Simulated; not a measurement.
Bk VII, 91 electrons, occupied as [Rn] 5f5 (the NIST ground configuration). Calculated with a radial shooting solver on a logarithmic mesh with Libxc functionals: Dirac Kohn-Sham, exchange-only PBE, spin-unpolarised, spherical densities, finite nucleus; open shells fill j = l - 1/2 first; Fermi nuclear charge, rms radius 5.82 fm (estimated from 0.836 A^(1/3) + 0.57 fm).

Radial electron density D(r) = 4 pi r^2 rho(r):

```
   r/bohr * D(r) (the largest magnitude, 190, reaches the edge; | marks zero)
0.0006007 |    *
0.0006938 |     *
0.0008077 |      *
0.0009328 |       *
 0.001086 |         *
 0.001264 |           *
  0.00146 |             *
   0.0017 |                *
 0.001963 |                  *
 0.002285 |                     *
 0.002639 |                         *
 0.003072 |                            *
 0.003577 |                                *
 0.004131 |                                   *
 0.004809 |                                      *
 0.005553 |                                         *
 0.006465 |                                           *
 0.007526 |                                            *
 0.008692 |                                            *
  0.01012 |                                           *
  0.01169 |                                         *
   0.0136 |                                       *
  0.01584 |                                      *
  0.01829 |                                      *
  0.02129 |                                        *
  0.02459 |                                            *
  0.02863 |                                                *
  0.03306 |                                                    *
  0.03849 |                                                      *
  0.04481 |                                                     *
  0.05175 |                                                 *
  0.06024 |                                             *
  0.06958 |                                            *
    0.081 |                                              *
  0.09429 |                                                   *
   0.1089 |                                                     *
   0.1268 |                                                  *
   0.1464 |                                           *
   0.1704 |                                   *
   0.1968 |                                 *
   0.2292 |                                    *
   0.2668 |                                       *
   0.3081 |                                    *
   0.3587 |                           *
   0.4142 |                   *
   0.4822 |              *
   0.5614 |             *
   0.6483 |            *
   0.7548 |          *
   0.8717 |       *
    1.015 |     *
    1.181 |    *
    1.364 |   *
    1.588 | *
    1.834 |*
    2.135 |*
    2.466 *
    2.871 *
    3.342 *
     3.86 *
    4.494 *
```

D(r) has 4 maxima, at r = 0.00796, 0.0388, 0.109, 0.267 bohr, and minima at 0.0168, 0.0685, 0.192 bohr, inside which lie 2.10, 10.82, 30.21 electrons.

Cost: the calculation behind this took 0.21 s on one thread (processor not recorded).
